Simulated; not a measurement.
Steps of a relaxation of C2H9FGeSi (`C[Si](C)(F)[GeH3]`) with RKS PBE0-D4/def2-TZVP.

```sh
$ dft run in.yaml --threads 4 --pin off --events-out ev --progress --plain --max-ram 11315MiB
```

```yaml
crystal:
  periodic: [false, false, false]
  atoms:
    - {symbol: C, position_ang: [-1.721398, 0.693536, 0.369977]}
    - {symbol: Si, position_ang: [0.106364, 0.500981, -0.020568]}
    - {symbol: C, position_ang: [1.114934, 0.142606, 1.524013]}
    - {symbol: F, position_ang: [0.638697, 1.940341, -0.644337]}
    - {symbol: Ge, position_ang: [0.481633, -1.137540, -1.727468]}
    - {symbol: H, position_ang: [-2.304094, 0.932474, -0.541925]}
    - {symbol: H, position_ang: [-1.875705, 1.513468, 1.102026]}
    - {symbol: H, position_ang: [-2.130544, -0.241054, 0.805928]}
    - {symbol: H, position_ang: [0.984833, 0.954877, 2.269056]}
    - {symbol: H, position_ang: [2.194977, 0.059474, 1.289860]}
    - {symbol: H, position_ang: [0.789811, -0.809517, 1.991843]}
    - {symbol: H, position_ang: [0.048842, -2.558178, -1.261826]}
    - {symbol: H, position_ang: [1.983661, -1.214505, -2.114870]}
    - {symbol: H, position_ang: [-0.324911, -0.806365, -3.012907]}
basis:
  gaussian: {orbitals: def2-TZVP}
hamiltonian: {xc: pbe0, dispersion: d4}
relax: {f_tol: 0.005, max_steps: 150}
```

Positions (Å) and forces (eV/Å) along the path, 8 of 8 steps:

```xyz
14
step=1 energy=-69322.8377 eV
C    -1.721    0.694    0.370   -0.189    0.080    0.038
Si    0.106    0.501   -0.021    0.232    0.842   -0.160
C     1.115    0.143    1.524    0.122    0.009    0.168
F     0.639    1.940   -0.644   -0.394   -1.034    0.476
Ge    0.482   -1.138   -1.727    0.032   -0.118   -0.139
H    -2.304    0.932   -0.542    0.280   -0.119    0.427
H    -1.876    1.513    1.102    0.071   -0.397   -0.338
H    -2.131   -0.241    0.806    0.207    0.431   -0.207
H     0.985    0.955    2.269    0.056   -0.386   -0.350
H     2.195    0.059    1.290   -0.514    0.038    0.103
H     0.790   -0.810    1.992    0.142    0.444   -0.235
H     0.049   -2.558   -1.262    0.060    0.239   -0.046
H     1.984   -1.215   -2.115   -0.221    0.014    0.066
H    -0.325   -0.806   -3.013    0.115   -0.044    0.196
14
step=2 energy=-69322.8903 eV
C    -1.710    0.691    0.368   -0.017   -0.006   -0.001
Si    0.105    0.492   -0.023    0.181    0.698   -0.107
C     1.108    0.143    1.514    0.008   -0.015    0.010
F     0.630    1.923   -0.630   -0.232   -0.636    0.268
Ge    0.481   -1.134   -1.724   -0.001   -0.030   -0.015
H    -2.286    0.934   -0.533    0.079   -0.037    0.119
H    -1.861    1.497    1.099    0.032   -0.117   -0.098
H    -2.115   -0.236    0.792    0.043    0.119   -0.056
H     0.973    0.944    2.253    0.009   -0.110   -0.108
H     2.177    0.068    1.283   -0.145    0.008    0.028
H     0.790   -0.802    1.972    0.048    0.120   -0.055
H     0.045   -2.533   -1.242    0.009    0.023   -0.015
H     1.972   -1.212   -2.103   -0.032   -0.004    0.007
H    -0.323   -0.805   -2.997    0.018   -0.013    0.024
14
step=3 energy=-69322.9032 eV
C    -1.703    0.691    0.362    0.031   -0.016    0.007
Si    0.108    0.510   -0.021    0.020    0.084   -0.014
C     1.107    0.145    1.505   -0.030   -0.005   -0.020
F     0.622    1.926   -0.609   -0.026   -0.102    0.017
Ge    0.476   -1.133   -1.712    0.009    0.021   -0.012
H    -2.274    0.940   -0.534   -0.016    0.010   -0.023
H    -1.858    1.483    1.099   -0.016    0.024    0.024
H    -2.105   -0.239    0.773   -0.005   -0.016    0.004
H     0.967    0.934    2.248    0.003    0.021    0.031
H     2.172    0.077    1.275    0.030    0.001   -0.004
H     0.795   -0.803    1.952   -0.004   -0.016    0.005
H     0.041   -2.532   -1.234   -0.010    0.000    0.024
H     1.963   -1.217   -2.091    0.025   -0.008   -0.014
H    -0.325   -0.811   -2.984   -0.009    0.000   -0.027
14
step=4 energy=-69322.9034 eV
C    -1.705    0.691    0.367    0.007   -0.015    0.002
Si    0.106    0.505   -0.019    0.014   -0.015   -0.038
C     1.105    0.145    1.509   -0.011   -0.010   -0.005
F     0.622    1.909   -0.619    0.014    0.070   -0.003
Ge    0.481   -1.127   -1.720   -0.013   -0.015    0.023
H    -2.276    0.939   -0.530   -0.005    0.004   -0.007
H    -1.859    1.486    1.102   -0.003    0.004    0.008
H    -2.108   -0.237    0.779   -0.005   -0.007    0.003
H     0.967    0.936    2.251   -0.001    0.004    0.009
H     2.170    0.075    1.277    0.009    0.001   -0.001
H     0.794   -0.801    1.958    0.000   -0.007    0.005
H     0.041   -2.520   -1.227    0.001   -0.016   -0.011
H     1.969   -1.219   -2.103   -0.001    0.001    0.008
H    -0.319   -0.812   -2.996   -0.004    0.001    0.006
14
step=5 energy=-69322.9040 eV
C    -1.703    0.691    0.365    0.003   -0.004    0.001
Si    0.108    0.510   -0.022    0.002    0.007   -0.002
C     1.106    0.146    1.506   -0.003   -0.002   -0.002
F     0.622    1.920   -0.613    0.003    0.004   -0.005
Ge    0.478   -1.130   -1.716   -0.001    0.001    0.001
H    -2.275    0.943   -0.531   -0.004    0.002    0.000
H    -1.859    1.482    1.104   -0.003   -0.001    0.001
H    -2.105   -0.240    0.773   -0.001   -0.002   -0.001
H     0.964    0.933    2.252    0.001   -0.001    0.003
H     2.171    0.080    1.276    0.003    0.000    0.002
H     0.795   -0.804    1.951    0.000   -0.002    0.000
H     0.039   -2.525   -1.227   -0.001    0.003    0.003
H     1.967   -1.221   -2.098    0.000   -0.002    0.000
H    -0.323   -0.814   -2.992    0.001   -0.001   -0.001
14
step=6 energy=-69322.9041 eV
C    -1.703    0.691    0.363   -0.001   -0.003   -0.001
Si    0.109    0.516   -0.023    0.001    0.013    0.003
C     1.107    0.146    1.504    0.001   -0.004    0.000
F     0.623    1.927   -0.614   -0.002   -0.002    0.003
Ge    0.477   -1.127   -1.712    0.006   -0.023   -0.026
H    -2.274    0.947   -0.532   -0.001    0.001    0.000
H    -1.863    1.475    1.108   -0.001    0.002    0.004
H    -2.102   -0.245    0.763    0.001    0.002   -0.001
H     0.963    0.927    2.256   -0.001    0.002    0.003
H     2.173    0.085    1.274    0.001    0.001    0.001
H     0.800   -0.808    1.941    0.001    0.002   -0.001
H     0.031   -2.517   -1.215    0.001    0.007    0.000
H     1.966   -1.229   -2.093   -0.009    0.002    0.005
H    -0.321   -0.817   -2.992    0.004    0.000    0.009
14
step=7 energy=-69322.9042 eV
C    -1.702    0.691    0.363    0.000    0.001    0.002
Si    0.110    0.517   -0.024    0.002   -0.004   -0.007
C     1.107    0.147    1.503    0.000    0.001    0.002
F     0.622    1.928   -0.614   -0.001   -0.002    0.002
Ge    0.477   -1.129   -1.714   -0.001    0.004    0.005
H    -2.274    0.952   -0.530    0.000    0.001   -0.001
H    -1.862    1.471    1.112    0.000    0.000    0.001
H    -2.101   -0.247    0.759    0.001    0.000    0.000
H     0.959    0.926    2.257    0.000    0.000    0.001
H     2.174    0.090    1.276    0.001    0.000   -0.001
H     0.802   -0.809    1.938    0.000    0.000   -0.001
H     0.028   -2.516   -1.214    0.000    0.000   -0.001
H     1.966   -1.233   -2.091    0.001   -0.001    0.000
H    -0.319   -0.818   -2.993    0.000   -0.001   -0.001
14
step=8 energy=-69322.9042 eV
C    -1.702    0.691    0.364    0.001   -0.001    0.000
Si    0.110    0.517   -0.024    0.000    0.000    0.001
C     1.108    0.148    1.503   -0.001    0.000   -0.001
F     0.622    1.928   -0.614    0.000    0.000    0.000
Ge    0.477   -1.129   -1.713    0.000    0.001    0.000
H    -2.274    0.953   -0.529   -0.001    0.000    0.000
H    -1.862    1.470    1.114    0.000    0.000    0.000
H    -2.101   -0.248    0.758    0.000    0.000    0.000
H     0.958    0.925    2.257    0.000    0.000    0.000
H     2.174    0.093    1.275    0.000    0.000    0.000
H     0.805   -0.809    1.936    0.000    0.000    0.000
H     0.025   -2.516   -1.214    0.000    0.000    0.000
H     1.966   -1.236   -2.089    0.000    0.000    0.000
H    -0.317   -0.817   -2.994    0.000    0.000    0.000
```

Hardware: 4 threads of an Intel Xeon 6975P-C on a shared host. Wall time 24 s, peak host memory 0.81 GiB.
